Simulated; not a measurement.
`C[O][Bi]([CH3])[F]`, 11 atoms. Total charge 0; spin multiplicity 1. Correlated methods include outer-core shells of Bi, which these sets cover unevenly. Bi takes the def2 core potential. All runs use 4 threads of an Intel Xeon 6975P-C on a shared host. Correlated methods freeze the cores.

(1) How many basis functions does each run have, and how long does it take? RKS ωB97M-V/def2-SVP energy; RKS r2SCAN-D4/def2-TZVPP energy and forces; direct RPA on PBE orbitals/def2-TZVPP energy; RHF-CCSD(T)/def2-SVP energy; RHF-MP2/def2-QZVPP energy; RHF-CCSD(T)/def2-TZVPP energy; RKS LC-ωPBE/def2-TZVPP energy; RKS PBE0-D4/def2-SVP energy; RKS ωB97M-V/def2-QZVPP energy; RKS ωB97M-V/def2-TZVPP energy and forces; RKS PBE0-D4/def2-TZVP relaxation (33 steps); RKS B97M-V/def2-TZVPP energy. (Best estimate.)

## Answers

(1) The calculation gave: Other jobs shared the machine, so times are rough.

```json
{"level": "RKS PBE0-D4/def2-SVP", "job": "energy", "functions": "112", "wall time": "0.85 s", "peak host memory (GiB)": "0.28"}
{"level": "RKS LC-ωPBE/def2-TZVPP", "job": "energy", "functions": "258", "wall time": "1.9 s", "peak host memory (GiB)": "0.5"}
{"level": "RKS ωB97M-V/def2-SVP", "job": "energy", "functions": "112", "wall time": "2.2 s", "peak host memory (GiB)": "0.38"}
{"level": "RKS r2SCAN-D4/def2-TZVPP", "job": "energy and forces", "functions": "258", "wall time": "2.8 s", "peak host memory (GiB)": "0.36"}
{"level": "RKS B97M-V/def2-TZVPP", "job": "energy", "functions": "258", "wall time": "4.4 s", "peak host memory (GiB)": "0.43"}
{"level": "direct RPA on PBE orbitals/def2-TZVPP", "job": "energy", "functions": "258", "wall time": "5.5 s", "peak host memory (GiB)": "0.72"}
{"level": "RKS ωB97M-V/def2-TZVPP", "job": "energy and forces", "functions": "258", "wall time": "6.5 s", "peak host memory (GiB)": "0.95"}
{"level": "RHF-CCSD(T)/def2-SVP", "job": "energy", "functions": "112", "wall time": "6.5 s", "peak host memory (GiB)": "0.71"}
{"level": "RKS ωB97M-V/def2-QZVPP", "job": "energy", "functions": "490", "wall time": "12 s", "peak host memory (GiB)": "2.1"}
{"level": "RHF-MP2/def2-QZVPP", "job": "energy", "functions": "490", "wall time": "15 s", "peak host memory (GiB)": "3"}
{"level": "RKS PBE0-D4/def2-TZVP", "job": "relaxation (33 steps)", "functions": "210", "wall time": "71 s", "peak host memory (GiB)": "0.6"}
{"level": "RHF-CCSD(T)/def2-TZVPP", "job": "energy", "functions": "258", "wall time": "100 s", "peak host memory (GiB)": "7.8"}
```

LC-ωPBE has ω = 0.4 bohr⁻¹.
